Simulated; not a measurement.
Reactions of CH$_{6}$AlBO (`[BH2][AlH][O]C`).

Computed with an electronic-structure code on PBE0-D4/def2-TZVP structures; ΔE is electronic, products minus reactants. CCSD(T)/CBS adds triple-zeta CCSD(T) − MP2 to the extrapolated MP2 energy (def2 sets, frozen cores). This one scheme is used for every species. DFT in def2-TZVPP. For Ge, Se outer-core shells are correlated without core-valence functions, which leaves a few kJ/mol of doubt a bond. Scalar relativity is left out up to krypton. One conformer a species, not always the lowest.

```json
{"reaction": "`[BH2][AlH][O]C` + `C=C=C(C)Cl` → `C[O][AlH][Cl]` + `BC(C)=C=C`", "CCSD(T)/CBS(def2) (kJ/mol)": "-303"}
{"reaction": "`[BH2][AlH][O]C` + `[SiH3][AlH][S][SiH3]` → `[BH2][AlH][SiH3]` + `C[O][AlH][S][SiH3]`", "CCSD(T)/CBS(def2) (kJ/mol)": "2"}
{"reaction": "`[BH2][AlH][O]C` + `C=C[NH][GeH3]` → `BC(=C)[NH][GeH3]` + `C[O][AlH2]`", "CCSD(T)/CBS(def2) (kJ/mol)": "-61"}
{"reaction": "`[BH2][AlH][O]C` + `O[Si]O` → `CO[Si]O` + `[BH2][AlH][OH]`", "CCSD(T)/CBS(def2) (kJ/mol)": "-7"}
{"reaction": "`[BH2][AlH][O]C` + `C=CC[SiH3]` → `[BH2][AlH][CH2][SiH3]` + `C=COC`", "CCSD(T)/CBS(def2) (kJ/mol)": "?"}
{"reaction": "`[BH2][AlH][O]C` + `C[Si](F)(Cl)[SeH]` → `C[O][AlH][SeH]` + `B[Si](C)(F)Cl`", "CCSD(T)/CBS(def2) (kJ/mol)": "-70"}
{"reaction": "`[BH2][AlH][O]C` + `[SiH3]S` → `C[O][AlH][S][SiH3]` + BH₃", "CCSD(T)/CBS(def2) (kJ/mol)": "?"}
{"reaction": "`[BH2][AlH][O]C` + `C#CN` → `BC#C` + `C[O][AlH][NH2]`", "CCSD(T)/CBS(def2) (kJ/mol)": "-244"}
{"reaction": "`[BH2][AlH][O]C` + `BNCC` → `BN(B)CC` + `C[O][AlH2]`", "CCSD(T)/CBS(def2) (kJ/mol)": "-134"}
{"reaction": "`[BH2][AlH][O]C` + `[SiH3]OB(S)S` → `C[O][AlH][BH]S` + `[SiH3]OBS`", "CCSD(T)/CBS(def2) (kJ/mol)": "?"}
```

(1) Fill in the missing values. (An estimate is asked.)

Largest T1 diagnostic: 0.015, for `C[O][AlH][BH]S`.

## Answers

(1) Computed: `[BH2][AlH][O]C` + `C=CC[SiH3]` → `[BH2][AlH][CH2][SiH3]` + `C=COC`: +129.6 kJ/mol; `[BH2][AlH][O]C` + `[SiH3]S` → `C[O][AlH][S][SiH3]` + BH₃: -154.1 kJ/mol; `[BH2][AlH][O]C` + `[SiH3]OB(S)S` → `C[O][AlH][BH]S` + `[SiH3]OBS`: -49.4 kJ/mol.

Wall times of runs on species here (4 to 14 atoms): PBE0-D4/def2-TZVPP single point (29 runs), 0.45 to 7.5 s each on 2 to 4 threads, plus one NVIDIA H100 GPU for one of the runs; PBE0-D4/def2-TZVP relaxation (29 runs), 2 to 83 s each on 2 to 4 threads, plus one NVIDIA H100 GPU for 2 of the runs; CCSD(T)/def2-TZVPP single point (29 runs), 0.85 s to 9.5 min each on 2 to 4 threads, plus one NVIDIA H100 GPU for 3 of the runs; PBE0-D4/def2-TZVP vibrational analysis (20 runs), 3.5 s to 5.4 min each on 2 to 4 threads. They ran on various AMD EPYC and Arm Neoverse processors (where recorded). Some hosts and some GPUs were shared, so the times are rough. The program was a development build.
